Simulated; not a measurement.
`OB(O)CI` + thiophene → `OB(O)c1ccsc1` + `CI`  (formal exchange of groups at a B–C bond)

Gas-phase electronic energies from the program, PBE0-D4/def2-TZVP geometries. CCSD(T)/CBS is the MP2 limit (def2-TZVPP, def2-QZVPP) plus CCSD(T) − MP2 in def2-TZVPP, frozen cores. DFT in def2-TZVPP. Elements past krypton have def2 core potentials. For I outer-core shells are correlated without core-valence functions, which leaves a few kJ/mol of doubt a bond. One conformer a species, not always the lowest.

| level | ΔE (kJ/mol) |
| --- | --- |
| ωB97X-V | -26.7 |
| HF/def2-TZVPP | -26.1 |
| MP2/def2-TZVPP | -27.5 |
| CCSD/def2-TZVPP | -25.5 |
| CCSD(T)/def2-TZVPP | -26.3 |
| HF/def2-QZVPP | -26.0 |
| SCS-MP2/def2-QZVPP | -26.4 |
| CCSD/CBS(def2) | -24.4 |

Q: What does CCSD(T)/CBS give? (Best estimate.)

A: Computed: -25.2 kJ/mol. The listed levels differ from it by -1.5, -0.9, -2.3, -0.3, -1.1, -0.8, -1.2, 0.8 kJ/mol.

Largest T1 diagnostic among the species: 0.013.

CCSD(T)/CBS has its own doubt, a few kJ/mol and more with outer-core shells, so smaller differences from it don't rank the levels.

Wall times of runs on species here: PBE0-D4/def2-TZVP vibrational analysis (3 runs), 15 s to 2.5 min each. They ran on 4 threads of various AMD EPYC and Arm Neoverse processors. Shared hosts; development build.
